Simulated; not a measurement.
Reactions of C2H8SeSi (`C[SiH2][Se]C`).

Gas-phase electronic energies from the program, PBE0-D4/def2-TZVP geometries. CCSD(T)/CBS is the MP2 limit (def2-TZVPP, def2-QZVPP) plus CCSD(T) − MP2 in def2-TZVPP, frozen cores. This one scheme is used for every species. Functionals use def2-TZVPP. Elements past krypton have def2 core potentials. For Se, W outer-core shells are correlated without core-valence functions, which leaves a few kJ/mol of doubt a bond. Scalar relativity is left out up to krypton. Each species was taken in one conformer, which may not be the lowest.

```tsv
reaction	CCSD(T)/CBS(def2) (kcal/mol)
`C[SiH2][Se]C` + HCl → `C[Se][SiH2]Cl` + CH₄	-24.7
`C[SiH2][Se]C` + `C[NH][AlH2]` → `C[SiH2][N](C)[AlH2]` + `C[SeH]`	2.8
`C[SiH2][Se]C` + `OB(O)S` → `C[SiH2]SB(O)O` + `C[SeH]`	?
`C[SiH2][Se]C` + `C#N` → `C[SiH2][Se]C#N` + CH₄	-6.6
`C[SiH2][Se]C` + `[SiH3][SeH]` → `C[Se][Se][SiH3]` + `C[SiH3]`	10.9
`C[SiH2][Se]C` + `C[O][W](=[NH])(=[NH])[Cl]` → `CO[SiH2][Se]C` + `[CH3][W](=[NH])(=[NH])[Cl]`	?
`C[SiH2][Se]C` → `CC[Se][SiH3]`	10.2
`C[SiH2][Se]C` + H₂O → `C[Se][SiH2]O` + CH₄	?
`C[SiH2][Se]C` + `CC[Se]C` → `C[Se][SiH2][Se]C` + `CCC`	-14.7
`C[SiH2][Se]C` + CH₃OH → `CO[SiH2][Se]C` + CH₄	-24.3
```

Question: Fill in the missing values. (Estimate.)

Answer: the program gave: `C[SiH2][Se]C` + `OB(O)S` → `C[SiH2]SB(O)O` + `C[SeH]`: -1.3 kcal/mol; `C[SiH2][Se]C` + `C[O][W](=[NH])(=[NH])[Cl]` → `CO[SiH2][Se]C` + `[CH3][W](=[NH])(=[NH])[Cl]`: +2.4 kcal/mol; `C[SiH2][Se]C` + H₂O → `C[Se][SiH2]O` + CH₄: -21.9 kcal/mol.

Largest T1 diagnostic: 0.020, for `[CH3][W](=[NH])(=[NH])[Cl]`.

Wall times of runs on species here (2 to 15 atoms): PBE0-D4/def2-TZVPP single point (24 runs), 0.2 to 11 s each on 2 to 4 threads, plus one NVIDIA H100 GPU for 4 of the runs; PBE0-D4/def2-TZVP vibrational analysis (17 runs), 0.8 s to 3.2 min each on 2 to 4 threads. They ran on various AMD EPYC and Arm Neoverse processors (where recorded). Some hosts and some GPUs were shared, and the program was a development build.
